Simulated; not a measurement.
Reactions of C2H8AlFSi (`C[CH2][Al]([F])[SiH3]`).

Gas-phase electronic energies from the program, PBE0-D4/def2-TZVP geometries. CBS: MP2 limit from def2 TZ/QZ plus the TZ coupled-cluster correction, frozen cores. DFT in def2-TZVPP. def2 core potentials past Kr. For Sb outer-core shells are correlated without core-valence functions, which leaves a few kJ/mol of doubt a bond. One conformer a species, not always the lowest.

| reaction | r2SCAN-D4 (eV) | CCSD(T)/CBS(def2) (eV) |
| --- | --- | --- |
| `C[CH2][Al]([F])[SiH3]` + `[CH3][SbH][NH2]` → `C[CH2][Al]([NH2])[F]` + `[CH3][SbH][SiH3]` | -1.46 | -1.45 |
| `C[CH2][Al]([F])[SiH3]` + `CC(C)CCCl` → `[F][Al]([SiH3])[Cl]` + `CCCCC(C)C` | -2.01 | -2.03 |
| `C[CH2][Al]([F])[SiH3]` + `C[SiH2][AlH][AlH2]` → `C[SiH2][Al]([F])[SiH3]` + `C[CH2][AlH][AlH2]` | 0.11 | 0.09 |
| `C[CH2][Al]([F])[SiH3]` + `BC(=C)O` → `[OH][Al]([F])[SiH3]` + `BC(=C)CC` | -1.75 | -1.90 |

Largest T1 diagnostic: 0.013, for `[OH][Al]([F])[SiH3]`.

Wall-clock times of runs on species here: CCSD(T)/def2-TZVPP single point (13 runs), 10 s to 11 min each. They ran on 2 to 4 threads of various AMD EPYC, Arm Neoverse and Intel Xeon processors (where recorded), plus one NVIDIA H100 GPU for 2 of the runs. Some shared hosts and GPUs; development build.
